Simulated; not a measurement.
Reactions of `[OH][In]([Cl])[O][SiH3]`.

Isolated molecules relaxed with PBE0-D4/def2-TZVP; ΔE leaves out vibrations. CCSD(T)/CBS adds triple-zeta CCSD(T) − MP2 to the extrapolated MP2 energy (def2 sets, frozen cores). This one scheme is used for every species. DFT in def2-TZVPP. def2 core potentials past Kr. For In, Sn outer-core shells are correlated without core-valence functions, which leaves a few kJ/mol of doubt a bond. One conformer a species, not always the lowest.

```
                                                                                reaction  ωB97X-V (kcal/mol)  r2SCAN-D4 (kcal/mol)
                  `[OH][In]([Cl])[O][SiH3]` + `NCF` → `FCN[SiH3]` + `[OH][In]([OH])[Cl]`                13.7                  13.6
                   `[OH][In]([Cl])[O][SiH3]` + ethane → `C[CH2][In]([OH])[Cl]` + silanol                13.0                  12.2
 `[OH][In]([Cl])[O][SiH3]` + `C[S][Sn][OH]` → `C[S][Sn][O][SiH3]` + `[OH][In]([OH])[Cl]`                -2.1                  -2.6
`[OH][In]([Cl])[O][SiH3]` + `[SiH3]C1=CN1` → `[SiH3]C1=CN1[SiH3]` + `[OH][In]([OH])[Cl]`                17.9                  16.3
              `[OH][In]([Cl])[O][SiH3]` + `C#COC` → `C#COC[SiH3]` + `[OH][In]([OH])[Cl]`                28.1                  27.5
        `[OH][In]([Cl])[O][SiH3]` + `OB(Cl)Cl` → `[SiH3]OB(Cl)Cl` + `[OH][In]([OH])[Cl]`                 2.4                   2.3
        `[OH][In]([Cl])[O][SiH3]` + `O[SiH2]S` → `O[SiH2]S[SiH3]` + `[OH][In]([OH])[Cl]`                 8.6                   7.4
```

Give the CCSD(T)/CBS values in the same order. (An estimate is asked.)

The calculation gave: 14.4, 12.5, -2.1, 17.8, 29.0, 2.7, 9.0 kcal/mol.

Largest T1 diagnostic: 0.016, for `C[S][Sn][OH]`.

Wall times of runs on species here (5 to 12 atoms): PBE0-D4/def2-TZVPP single point (17 runs), 0.65 to 8 s each on 2 to 4 threads, plus one NVIDIA H100 GPU for one of the runs; PBE0-D4/def2-TZVP vibrational analysis (12 runs), 20 s to 4.5 min each on 2 to 4 threads. They ran on various AMD EPYC, Arm Neoverse and Intel Xeon processors (where recorded). Some hosts and some GPUs were shared, so the times are rough. The program was a development build.
